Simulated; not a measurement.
Reactions of C₂H₇B₂F (`CBB(C)F`).

Gas-phase electronic energies from the program, PBE0-D4/def2-TZVP geometries. CBS: MP2 limit from def2 TZ/QZ plus the TZ coupled-cluster correction, frozen cores. This one scheme is used for every species, atoms too. DFT in def2-TZVPP. B3LYP here is the variant with VWN-RPA as its local correlation; programs differ in this. Open shells (•) are unrestricted, without spin–orbit coupling. Spin–orbit coupling would lower the free atoms: a little for B, C, F. Elements past krypton have def2 core potentials. Bonds to Sn are less sure, by a few kJ/mol each and by 10 to 20 or more in all where they break to atoms, as the def2 sets lack core-valence functions. One conformer a species, not always the lowest.

| reaction | B3LYP-D4 (kJ/mol) | r2SCAN-D4 (kJ/mol) | CCSD(T)/CBS(def2) (kJ/mol) |
| --- | --- | --- | --- |
| `CBB(C)F` + H₂ → `BB(C)F` + CH₄ | -22 | -17 | -20 |
| `CBB(C)F` + `OCN[SiH3]` → `CBNCO` + `CB(F)[SiH3]` | -106 | -109 | -105 |
| `CBB(C)F` + `C[CH2][SnH2][F]` → `CBBC` + `C[CH](F)[SnH2][F]` | 225 | 225 | 235 |
| `CBB(C)F` + `C[SiH](F)[SiH2]F` → `CB(F)[SiH2]F` + `CB[SiH](C)F` | 12 | 11 | 11 |
| `CBB(C)F` → `BB(C)F` + `[CH2]` (triplet) | 477 | 465 | 483 |
| `CBB(C)F` → 2 B• + 2 C• + F• + 7 H• | 4717 | 4734 | 4678 |
| `CBB(C)F` + CH₄ → `CB(C)F` + `BC` | -27 | -29 | -30 |
| `CBB(C)F` → `BC(B)CF` | 241 | 245 | 239 |
| `CBB(C)F` + `FCS` → `CSCF` + `BB(C)F` | 49 | 51 | 48 |
| `CBB(C)F` + H₂ → `CBBF` + CH₄ | -15 | -9 | -13 |

Largest T1 diagnostic: 0.014, for B•.

Wall-clock times of runs on species here (2 to 13 atoms): PBE0-D4/def2-TZVPP single point (20 runs), 0.05 to 3.6 s each; r2SCAN-D4/def2-TZVPP single point (20 runs), 0.2 to 6.5 s each; PBE0-D4/def2-TZVP relaxation (20 runs), 0.15 to 77 s each; CCSD(T)/def2-TZVPP single point (20 runs), 0.1 s to 7 min each. They ran on 2 to 4 threads of various AMD EPYC, Arm Neoverse and Intel Xeon processors (where recorded). Some hosts were shared, and the program was a development build.
